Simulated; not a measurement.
The numbers below are computed, except where a source is named.
Valence configurations of Fm2+ (all share [Rn]). Level of theory: Dirac Kohn-Sham, PBE, spin-unpolarised, spherical densities, finite nucleus; open shells are shared between the two j in proportion to 2j + 1; Fermi nuclear charge, rms radius 5.89 fm (estimated from 0.836 A^(1/3) + 0.57 fm) (a radial shooting solver on a logarithmic mesh with Libxc functionals). Energies are relative to 5f12; eigenvalues in eV.

| valence | E (eV) | e(5f5/2) | e(5f7/2) | e(6d3/2) | e(6d5/2) | e(7p1/2) |
|---|---|---|---|---|---|---|
| 5f12 | 0.000 | -20.594 | -18.625 | - | - | - |
| 5f11 7s1 | 5.831 | -26.793 | -24.716 | - | - | - |
| 5f11 6d1 | 7.890 | -25.183 | -23.112 | -15.138 | -14.211 | - |
| 5f11 7s0.5 7p0.5 | 8.816 | -27.590 | -25.511 | - | - | -13.311 |
| 5f11 7p1 | 11.826 | -28.378 | -26.297 | - | - | -13.751 |
| 5f10 6d1 7s0.5 7p0.5 | 20.615 | -32.424 | -30.243 | -18.426 | -17.266 | -13.929 |
| 5f10 6d1 7p1 | 23.817 | -33.194 | -31.012 | -19.023 | -17.841 | -14.345 |
| 5f10 7p2 | 29.682 | -36.544 | -34.351 | - | - | -15.760 |
| 5f9 6d1 7s1 7p1 | 38.958 | -40.051 | -37.760 | -21.823 | -20.424 | -15.530 |
| 5f9 6d1 7p2 | 46.089 | -41.540 | -39.247 | -22.967 | -21.524 | -16.283 |

NIST lists [Rn] 5f12 as the ground configuration; this level of theory agrees among the configurations tried. The energies are those of spherical spin-averaged densities, not of single terms.

Run times: 10 timed runs behind this took 0.28 to 0.43 s of wall time each (median 0.35 s), on one thread (processor not recorded).
